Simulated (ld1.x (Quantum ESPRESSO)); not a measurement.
**Pseudopotential generation for Cd: TM, PBEsol, scalar-relativistic.**

ld1.x (Quantum ESPRESSO) 7.5 input, shortened:

```
&input
   title='Cd', zed=48., rel=1, dft='PBESOL', iswitch=3,
   config='[Kr] 4d10 5s0 5p0'
 /
 &inputp
   pseudotype=2, tm=.true., lloc=-2, rcloc=2.80,
   nlcc=.true., rcore=1.25
 /
3
5S  1  0   0.00   0.00  2.10  2.10  0.0
5P  2  1   0.00   0.00  2.85  2.85  0.0
4D  3  2  10.00   0.00  1.30  1.30  0.0
 &test
   configts(1)='4d10 5s0 5p0'
 /
```

**Question.** Estimate the cutoffs (Ry, on a coarse ladder) from which the occupation-weighted sum of valence levels, in a spherical-Bessel basis at the reference potential, stays within 10 and 1 mRy of its value at 400 Ry.

**Answer.** 90 Ry and 140 Ry.

**Question.** Does the potential have ghost states?

**Answer.** No extra level below or beside the all-electron valence levels (s, p, d, f tested).

**Question.** Tests: 4d10 5s2 5p0; 4d10 5s1 5p0; 4d9 5s0 5p0; 4d9 5s2 5p0; 4d10 5s0 5p2; 4d9 5s2 5p1; 4d10 5s1 5p1. Which has the largest error in its energy relative to the reference configuration, and how large is it?

**Answer.** 4d9 5s2 5p1, with -356 meV (all-electron minus pseudo) on -13.76 eV.

Timing: the calculation behind this needed 1.6 s (wall time) on one thread (processor not recorded).
